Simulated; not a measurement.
Results of a calculation; reference values are marked as such.
Kinetic energies: the exact non-interacting value of the Kohn-Sham orbitals and orbital-free approximations, as 100 (|E| - |E exact|)/|E exact|, negative where the magnitude is too small. Species: Ce4+ [Xe]; Bh7+ [Rn] 5f14; Mn13+ [Ne] 3s2. Level of theory: non-relativistic Kohn-Sham, PBE, spin-polarised, spherical densities, point nucleus (a radial shooting solver on a logarithmic mesh with Libxc functionals). Every spin shell is full or empty, so the densities are truly spherical. Functionals are evaluated on that one density, not self-consistently.

functional          Ce4+     Bh7+    Mn13+
exact (hartree)  8563.65  36723.1  1076.73
Thomas-Fermi       -5.12    -4.19    -6.86
TF + vW           +34.50   +27.91   +50.50
TF + vW/9          -0.72    -0.62    -0.48
TF + vW/5          +2.80    +2.23    +4.62
APBEK              +0.06    +0.06    +0.33
Perdew 92          -0.71    -0.62    -0.47
Thakkar            -0.67    -0.85    -0.07
Pearson            -0.93    -0.75    -1.36
LKT               +18.10   +14.29   +28.66
DePristo-Kress     -0.17    -0.19    +0.13
Ernzerhof          -0.47    -0.44    +0.11

Cost: 3 timed runs behind this needed 0.12 to 0.36 s of wall time each, on one thread (processor not recorded).
